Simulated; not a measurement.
Results of a calculation; reference values are marked as such.
Mc, 115 electrons, occupied as [Rn] 5f14 6d10 7s2 7p3 (a chosen configuration; the ground configuration is not known). Level of theory: Dirac Kohn-Sham, PBE, spin-unpolarised, spherical densities, finite nucleus; open shells fill j = l - 1/2 first; Fermi nuclear charge, rms radius 6.1 fm (estimated from 0.836 A^(1/3) + 0.57 fm) (a radial shooting solver on a logarithmic mesh with Libxc functionals).

Normalised radial functions P(r) = r R(r) (large component), r in bohr:

r            5f7/2
0.0006063   0.0000
0.0008416   0.0000
0.001168    0.0000
0.001622    0.0000
0.002251    0.0000
0.003125    0.0000
0.004304    0.0000
0.005975    0.0001
0.008294    0.0003
0.01151     0.0010
0.01598     0.0032
0.02219     0.0098
0.0308      0.0282
0.04276     0.0752
0.05936     0.1800
0.0824      0.3726
0.1144      0.6317
0.1588      0.8002
0.2187      0.6031
0.3035     -0.1128
0.4214     -0.9964
0.585      -1.3797
0.812      -1.0693
1.127      -0.5187
1.565      -0.1561
2.172      -0.0272
3.016      -0.0024
4.186      -0.0001
5.811      0.0000
8.067      0.0000
11.2       0.0000

5f7/2: eigenvalue -104.61 eV, 1 radial node at r = 0.291 bohr, <r> = 0.665 bohr, 90 % of the charge inside 0.996 bohr.

The run behind this took 0.24 s (wall time) on one thread (processor not recorded).
